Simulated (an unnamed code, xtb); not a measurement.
# Relative energy of two structures of BClH3Sn

Structure a is a doublet given by its coordinates and structure b is `[BH2][SnH][Cl]`, a doublet. Both are isolated molecules in the gas phase, relaxed with B3LYP-D3(BJ)/def2-SVP; the shapes shown needn't be the lowest conformers.

a (Å):

```xyz
6

B    -1.5742   -0.1562   -0.1115
Cl   -0.2766    0.4391    1.0950
Sn    0.1225    1.0374   -1.6059
H     1.4072   -0.2050   -1.6378
H    -1.4553   -1.3016   -0.4513
H    -2.5838    0.4896   -0.1232
```

Close contacts (Å): B1–Cl2 1.87, B1–Sn3 2.56, Cl2–Sn3 2.80, B1–H5 1.20, B1–H6 1.20, Sn3–H4 1.79.

b (Å):

```xyz
6

B    -0.1253    0.5247    0.1832
Cl   -2.8490   -1.9772   -1.1345
Sn   -1.8489   -0.7068    0.6088
H     0.2762    0.5255   -0.9459
H     0.3281    1.1383    1.1100
H    -2.8279   -1.0990    1.9631
```

Energies in hartree; the thermal terms are from B3LYP-D3(BJ)/def2-SVP harmonic frequencies (ideal gas, rigid rotor, one conformer each, 298.15 K, 1 atm) and include the zero-point energy:

```
                              a           b
E, CCSD(T)/def2-SVP  −699.472641  −699.461244
    E, MP2/def2-SVP  −699.417265  −699.408096
  E, MP2/def2-TZVPP  −699.901756  −699.894035
  zero-point energy     0.027130     0.026487
       H(298 K) − E     0.033442     0.033160
       G(298 K) − E    −0.003542    −0.004927
```

Task: Correct the CCSD(T) difference for the basis set by the MP2 change, then work out ΔE, ΔE₀, ΔH and ΔG for a → b in kcal/mol (1 Eh = 627.51 kcal/mol) and the equilibrium ratio [b]/[a].

Result: 1. Differences b − a: CCSD(T) +0.011397, MP2 in the small set +0.009169, MP2 in the large set +0.007721 Eh.
2. ΔE = +0.011397 + (+0.007721 − (+0.009169)) = +0.009949 Eh = +6.24 kcal/mol.
3. ΔE₀ = ΔE + ΔZPE = +0.009949 + (−0.000643) Eh = +5.84 kcal/mol.
4. ΔH = ΔE + (−0.000282) Eh = +6.07 kcal/mol.
5. ΔG = ΔE + (−0.001385) Eh = +5.37 kcal/mol, so ΔS = (ΔH − ΔG)/T = +9.7 J/(mol K).
6. kT = 0.9442 mEh, so K = [b]/[a] = exp(−ΔG/kT) = exp(−9.07) ≈ 1.2 × 10^−4.

Structure a is favoured at this temperature. An error of 1 kcal/mol in ΔG would change K by a factor of 5.4. HF/STO-3G gave ΔE the other sign. Mirror images and further conformers aren't counted.

Other levels gave ΔE = +22.5 (GFN2-xTB); −26.9 (HF/STO-3G, GFN2-xTB geometries); +6.5 (r2SCAN-D4/def2-SVP, GFN2-xTB geometries); +9.5 (B3LYP-D3(BJ)/def2-SVP); +3.9 (HF/def2-SVP); +5.8 (MP2/def2-SVP); +7.2 (CCSD(T)/def2-SVP) kcal/mol. Open shells are spin-unrestricted. The correlated steps freeze 10 core orbitals; the filled d shell of Sn is correlated, in a basis made for valence electrons. Atoms past krypton carry core potentials in the def2 sets, without spin–orbit terms. Programs: unnamed code, xtb 6.7.1.

Wall time of the runs with 6 atoms in the input: unnamed code (12 runs), 2 s to 3.8 min each. They ran on one thread of AMD EPYC (Zen 3). The times give a sense of scale. The hosts were shared with other jobs. The unnamed code was a development build.
